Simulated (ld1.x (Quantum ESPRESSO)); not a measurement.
Building the TM semilocal potential for terbium (PBE, scalar-relativistic).

The input file (ld1.x (Quantum ESPRESSO) 7.5):

```
&input
   title='Tb', zed=65., rel=1, dft='PBE', iswitch=3,
   config='[Xe] 4f8 5d1 6s1 6p0',
   nld=3, rlderiv=2.60, eminld=-6.0, emaxld=5.0, deld=0.02
 /
 &inputp
   pseudotype=1, tm=.true., lloc=1,
   nlcc=.true.,
   file_pseudopw='Tb.pp', file_wfcaegen='ae.wfc', file_wfcncgen='nc.wfc'
 /
3
5S  1  0   2.00   0.00  1.40  1.40  0.0
5D  3  2   1.00   0.00  1.90  1.90  0.0
5P  2  1   6.00   0.00  2.40  2.40  0.0
 &test
   configts(1)='5s2 5p6 5d1 6s1 6p0'
 /
```

Command:

```bash
ld1.x < Tb.in > Tb.out
```

Resulting log (shortened: banner, matrices, multipoles, cross overlaps and the repeated all-electron block are left out):

```
Program LD1 v.7.5
     --------------------------- All-electron run ----------------------------

     Tb
     scalar relativistic calculation

     atomic number is 65.00
     dft =PBE   lsd =0 sic =0 latt =0  beta=0.20 tr2=1.0E-14
     Exchange-correlation= PBE
                           (   1   4   3   4   0   0   0)
     mesh =1263 r(mesh) =  99.54529 a.u. xmin = -7.00 dx = 0.01250
     1 Ry =  13.60569312 eV, c = 137.03599908

     n l     nl                  e(Ry)          e(Ha)          e(eV)
     1 0     1S 1( 2.00)     -3812.7508     -1906.3754    -51875.1171
     2 0     2S 1( 2.00)      -632.8506      -316.4253     -8610.3713
     2 1     2P 1( 6.00)      -562.4027      -281.2013     -7651.8785
     3 0     3S 1( 2.00)      -141.1825       -70.5913     -1920.8859
     3 1     3P 1( 6.00)      -119.4615       -59.7307     -1625.3561
     4 0     4S 1( 2.00)       -28.7666       -14.3833      -391.3901
     4 1     4P 1( 6.00)       -21.6067       -10.8033      -293.9736
     3 2     3D 1(10.00)       -91.1749       -45.5874     -1240.4973
     5 0     5S 1( 2.00)        -4.2390        -2.1195       -57.6743
     5 1     5P 1( 6.00)        -2.5197        -1.2599       -34.2826
     4 2     4D 1(10.00)       -11.7804        -5.8902      -160.2800
     4 3     4F 1( 8.00)        -1.1292        -0.5646       -15.3641
     5 2     5D 1( 1.00)        -0.6129        -0.3065        -8.3396
     6 0     6S 1( 1.00)        -0.6912        -0.3456        -9.4046
     6 1     6P 1( 0.00)        -0.4244        -0.2122        -5.7741

     final scf error:  5.6E-15 reached in  33 iterations

     Etot =  -23417.093047 Ry,  -11708.546524 Ha, -318605.781834 eV

     Ekin =   25206.456195 Ry,   12603.228097 Ha,  342951.307705 eV
     Encl =  -57171.400563 Ry,  -28585.700282 Ha, -777856.531478 eV
     Eh   =    9058.569535 Ry,    4529.284768 Ha,  123248.117232 eV
     Exc  =    -510.718214 Ry,    -255.359107 Ha,   -6948.675293 eV

     normalization and overlap integrals

     s(1S/1S) =  1.000000  <r> =   0.0215  <r2> =    0.0006  r(max) =   0.0136
     s(2S/2S) =  1.000000  <r> =   0.0915  <r2> =    0.0099  r(max) =   0.0772
     s(2P/2P) =  1.000000  <r> =   0.0809  <r2> =    0.0080  r(max) =   0.0632
     s(3S/3S) =  1.000000  <r> =   0.2394  <r2> =    0.0655  r(max) =   0.2205
     s(3P/3P) =  1.000000  <r> =   0.2381  <r2> =    0.0657  r(max) =   0.2150
     s(4S/4S) =  1.000000  <r> =   0.5408  <r2> =    0.3301  r(max) =   0.5031
     s(4P/4P) =  1.000000  <r> =   0.5726  <r2> =    0.3729  r(max) =   0.5289
     s(3D/3D) =  1.000000  <r> =   0.2165  <r2> =    0.0551  r(max) =   0.1761
     s(5S/5S) =  1.000000  <r> =   1.3067  <r2> =    1.9208  r(max) =   1.1772
     s(5P/5P) =  1.000000  <r> =   1.5316  <r2> =    2.6647  r(max) =   1.3339
     s(4D/4D) =  1.000000  <r> =   0.6214  <r2> =    0.4479  r(max) =   0.5491
     s(4F/4F) =  1.000000  <r> =   0.8393  <r2> =    0.9272  r(max) =   0.5491
     s(5D/5D) =  1.000000  <r> =   2.5445  <r2> =    7.7505  r(max) =   1.8929
     s(6S/6S) =  1.000000  <r> =   3.6147  <r2> =   14.6955  r(max) =   3.1601
     s(6P/6P) =  1.000000  <r> =   4.6456  <r2> =   24.3035  r(max) =   4.0577

     ------------------------ End of All-electron run ------------------------

     --------------------- Generating NC pseudopotential ---------------------

      Generating local pot.: lloc=1, matching radius rcloc =   2.4000

      Computing core charge for nlcc:

       r > 1.01 : true rho core
       r < 1.01 : rho core = a sin(br)/r    a=  20.97  b=   2.61

      Integrated core pseudo-charge :  12.54

      Wfc   5S  rcut= 1.385  Using Troullier-Martins method

      Wfc   5D  rcut= 1.917  Using Troullier-Martins method

     ------------------- End of pseudopotential generation -------------------

     Computing logarithmic derivative in   2.60357
     Computing logarithmic derivative in   2.60357
     Computing the partial wave expansion
     R is outside the sphere for l=    0 j= 0.00
       no projector for channel:   1
     R is outside the sphere for l=    2 j= 0.00

     ---------------------- Testing the pseudopotential ----------------------

     Tb
     scalar relativistic calculation

     atomic number is 65.00   valence charge is 11.00
     dft =PBE   lsd =0 sic =0 latt =0  beta=0.20 tr2=1.0E-14
     mesh =1263 r(mesh) =  99.54529 xmin = -7.00 dx = 0.01250

     n l     nl             e AE (Ry)        e PS (Ry)    De AE-PS (Ry)
     1 0     5S   1( 2.00)       -4.23899       -4.23903        0.00004
     2 1     5P   1( 6.00)       -2.51973       -2.51973        0.00000
     3 2     5D   1( 1.00)       -0.61295       -0.61294       -0.00001
     2 0     6S   1( 1.00)       -0.69123       -0.69642        0.00519  !
     3 1     6P   1( 0.00)       -0.42439       -0.43614        0.01175  !

     eps = 5.2E-15  iter = 26

     Etot =  -23417.093047 Ry,  -11708.546524 Ha, -318605.781834 eV
     Etotps =   -97.372323 Ry,     -48.686161 Ha,   -1324.817943 eV

     Ekin =      20.972782 Ry,      10.486391 Ha,     285.349233 eV
     Encl =    -135.501574 Ry,     -67.750787 Ha,   -1843.592837 eV
     Ehrt =      52.419875 Ry,      26.209937 Ha,     713.208732 eV
     Ecxc =     -34.553348 Ry,     -17.276674 Ha,    -470.122250 eV
     (Ecc =     -21.696778 Ry,     -10.848389 Ha,    -295.199710 eV)
     Epseu=      -0.710057 Ry,      -0.355029 Ha,      -9.660822 eV

     ---------------------- End of pseudopotential test ----------------------
```

ld1.x takes every shell without a wave as core, so the model core holds the 6s electrons as well and exchange and correlation see them twice. This cancels in the reference configuration, but the file is broken for other ones, and its errors say nothing about a proper core correction.

Generation and configuration tests took about 1.7 s on one core of a shared server CPU.
